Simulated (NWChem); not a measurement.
Species: GaNH5F; SMILES of its parts N.[GaH2][F]

```xyz
8

Ga    -0.4349     0.2911     0.0000
H     -1.1390     0.3931     1.4118
H     -1.1390     0.3931    -1.4118
F      1.2577     0.9049     0.0000
N      0.3853    -1.7090     0.0000
H      1.3767    -1.4629     0.0000
H      0.1833    -2.2641    -0.8297
H      0.1833    -2.2641     0.8297
```
Atoms are numbered in this order, from 1.

Geometry: optimised at B3LYP/6-31G* (spherical d).

Symmetry labels are those of Cs in the frame above (b1 and b2, or b-type labels, depend on it).

### Question
List the 4 lowest vertical singlet excitations from PBE/6-31G* (spherical d), TDA (NWChem).

### Answer
```
state  energy (eV)  oscillator strength  symmetry  leading excitation (squared amplitude)
-----  -----------  -------------------  --------  --------------------------------------
S1            5.65                0.001        a"                      HOMO → LUMO (1.00)
S2            6.62                0.006        a"                    HOMO → LUMO+1 (0.98)
S3            6.80                0.061        a'                    HOMO−1 → LUMO (0.93)
S4            7.10                0.004        a"                    HOMO−2 → LUMO (1.00)
```
